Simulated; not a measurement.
`CCC(O)S` + `N[SiH2][GaH2]` → `C[SiH](N)[GaH2]` + `CC(O)S`  (formal exchange of groups at a C–C bond)

Calculated with an electronic-structure code (gas phase, PBE0-D4/def2-TZVP geometries, no zero-point term in ΔE). CCSD(T)/CBS is the MP2 limit (def2-TZVPP, def2-QZVPP) plus CCSD(T) − MP2 in def2-TZVPP, frozen cores. Functionals use def2-TZVPP. B3LYP here is the variant with VWN-RPA as its local correlation; programs differ in this. For Ga outer-core shells are correlated without core-valence functions, which leaves a few kJ/mol of doubt a bond. Scalar relativity is left out up to krypton. One conformer a species, not always the lowest.

`CCC(O)S`:

Cartesian coordinates in Å:
```
C 1.672 -0.174 0.464
C 0.340 -0.775 0.048
C -0.747 0.273 -0.089
O -0.320 1.219 -1.030
S -2.305 -0.559 -0.568
H 2.432 -0.953 0.556
H 1.591 0.330 1.431
H 2.017 0.556 -0.268
H 0.442 -1.290 -0.913
H 0.008 -1.516 0.778
H -0.934 0.745 0.884
H -1.060 1.790 -1.253
H -3.135 0.355 -0.040
```

`N[SiH2][GaH2]`:

Cartesian coordinates in Å:
```
N 0.159 -0.191 -1.646
Si -0.634 -0.448 -0.133
Ga 0.676 0.546 1.630
H 0.607 0.693 -1.824
H -0.228 -0.572 -2.495
H -0.782 -1.919 0.058
H -2.031 0.096 -0.045
H 1.780 1.627 1.311
H 0.455 0.169 3.142
```

`C[SiH](N)[GaH2]`:

Cartesian coordinates in Å:
```
C 0.618 0.784 1.429
Si -0.221 0.388 -0.199
N -1.747 -0.358 0.138
Ga 1.031 -1.114 -1.614
H 1.578 1.277 1.256
H 0.000 1.461 2.026
H 0.793 -0.120 2.016
H -0.331 1.696 -0.936
H -2.206 -0.885 -0.587
H -2.427 0.124 0.706
H 2.604 -1.059 -1.723
H 0.308 -2.195 -2.511
```

`CC(O)S`:

```xyz
10

C     0.321   -0.673   -0.670
C    -0.186    0.022    0.576
O    -1.377    0.735    0.330
S     1.025    1.151    1.295
H     1.239   -1.224   -0.463
H    -0.427   -1.382   -1.041
H     0.518    0.059   -1.456
H    -0.337   -0.716    1.377
H    -1.985    0.147   -0.129
H     1.210    1.880    0.181
```

```json
{"level": "PBE-D4", "ΔE (kcal/mol)": "-8.3", "difference from CCSD(T)/CBS": "-0.1"}
{"level": "B3LYP-D4", "ΔE (kcal/mol)": "-8.3", "difference from CCSD(T)/CBS": "-0.1"}
{"level": "ωB97M-V", "ΔE (kcal/mol)": "-8.4", "difference from CCSD(T)/CBS": "-0.2"}
{"level": "B2PLYP", "ΔE (kcal/mol)": "-8.1", "difference from CCSD(T)/CBS": "0.1"}
{"level": "r2SCAN", "ΔE (kcal/mol)": "-8.5", "difference from CCSD(T)/CBS": "-0.3"}
{"level": "B3LYP", "ΔE (kcal/mol)": "-8.0", "difference from CCSD(T)/CBS": "0.2"}
{"level": "MP2/def2-TZVPP", "ΔE (kcal/mol)": "-8.3", "difference from CCSD(T)/CBS": "-0.1"}
{"level": "SCS-MP2/def2-TZVPP", "ΔE (kcal/mol)": "-7.8", "difference from CCSD(T)/CBS": "0.4"}
{"level": "CCSD/def2-TZVPP", "ΔE (kcal/mol)": "-7.8", "difference from CCSD(T)/CBS": "0.4"}
{"level": "CCSD(T)/def2-TZVPP", "ΔE (kcal/mol)": "-7.9", "difference from CCSD(T)/CBS": "0.3"}
{"level": "HF/def2-QZVPP", "ΔE (kcal/mol)": "-7.0", "difference from CCSD(T)/CBS": "1.2"}
{"level": "MP2/def2-QZVPP", "ΔE (kcal/mol)": "-8.5", "difference from CCSD(T)/CBS": "-0.3"}
{"level": "SCS-MP2/def2-QZVPP", "ΔE (kcal/mol)": "-7.9", "difference from CCSD(T)/CBS": "0.3"}
{"level": "HF/CBS(def2)", "ΔE (kcal/mol)": "-7.0", "difference from CCSD(T)/CBS": "1.2"}
{"level": "MP2/CBS(def2)", "ΔE (kcal/mol)": "-8.6", "difference from CCSD(T)/CBS": "-0.4"}
{"level": "CCSD/CBS(def2)", "ΔE (kcal/mol)": "-8.1", "difference from CCSD(T)/CBS": "0.1"}
{"level": "CCSD(T)/CBS", "ΔE (kcal/mol)": "-8.2", "difference from CCSD(T)/CBS": "0"}
```

Largest T1 diagnostic among the species: 0.012.

In def2-TZVPP, CCSD(T) changes the Hartree–Fock value by −0.9 kcal/mol (the triples alone add −0.1 kcal/mol) and MP2 changes it by −1.3 kcal/mol.

CCSD(T)/CBS has its own doubt, a few kJ/mol and more with outer-core shells, so smaller differences from it don't rank the levels.

Wall-clock times of runs on species here (9 to 13 atoms): PBE-D4/def2-TZVPP single point (4 runs), 1.8 to 3.1 s each; B3LYP-D4/def2-TZVPP single point (4 runs), 3 to 6.5 s each; B97M-V/def2-TZVPP single point (3 runs), 4.7 to 11 s each; MP2/def2-QZVPP single point (4 runs), 17 to 30 s each; PBE0-D4/def2-TZVP relaxation (4 runs), 15 to 64 s each; CCSD(T)/def2-TZVPP single point (4 runs), 35 s to 3.9 min each. They ran on 2 to 4 threads of various Arm Neoverse and Intel Xeon processors. The hosts were shared, and the program was a development build.
